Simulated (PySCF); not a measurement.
An unknown gives this computed stick spectrum. Level of theory: TDDFT wB97X-D/def2-SVPD, vertical, gas phase, core orbitals frozen in the response (PySCF 2.14.0, density-fitted response routines). Geometries: GFN2-xTB, one conformer each.

```tsv
state	E (eV)	λ (nm)	f
S1	5.29	234.3	0.359
S2	5.69	218.1	0.0001
S3	5.84	212.4	0.0001
S4	5.97	207.7	0.0002
S5	6.52	190.2	0.0076
S6	6.94	178.6	0.054
S7	7.08	175.1	0.0024
S8	7.26	170.8	0.024
```

Triplets computed (Tamm–Dancoff): 3.33, 5.39, 5.64 eV.

**Question.** Which structure fits? All have the formula C7H8O.
A. `C#CC(=O)[C@H](C)C=C`
B. `CC#CC1=COCC1`
C. `C(=O)(CCC=C)C#C`
D. `CC#C/C=C(/C)C=O`

**Answer.** B. Its S1, at 5.29 eV, is the highest among the candidates; the nearest of the others has S1 at 4.10 eV. S1 is HOMO→LUMO (92%). Löwdin shares by element: HOMO carbon 53% or more, oxygen 19% (atoms not listed hold the other 28%); LUMO carbon 71% or more (atoms not listed hold the other 29%). At the same level the other candidates give, for their lowest levels:
- `CC#C/C=C(/C)C=O`: 3.52 eV (f 0.000); 4.59 eV (f 0.390); 4.80 eV (f 0.000); 6.33 eV (f 0.000); 6.74 eV (f 0.061); T1 2.82 eV; HOMO -8.75, LUMO -0.41 eV
- `C#CC(=O)CCC=C`: 4.10 eV (f 0.000); 5.14 eV (f 0.000); 6.02 eV (f 0.102); 6.42 eV (f 0.002); 7.17 eV (f 0.000); T1 3.58 eV; HOMO -9.41, LUMO -0.04 eV
- `C#CC(=O)[C@H](C)C=C`: 3.97 eV (f 0.005); 5.08 eV (f 0.001); 5.71 eV (f 0.054); 6.10 eV (f 0.086); 7.08 eV (f 0.004); T1 3.45 eV; HOMO -9.40, LUMO -0.14 eV

Run times: 4 timed runs behind this (TDDFT wB97X-D/def2-SVPD; inputs of 16 atoms) took 46 s to 3.4 min of wall time each, on one thread of Arm Neoverse V1 or Intel Xeon at 2.5 GHz (where recorded). Some hosts were shared with other jobs.
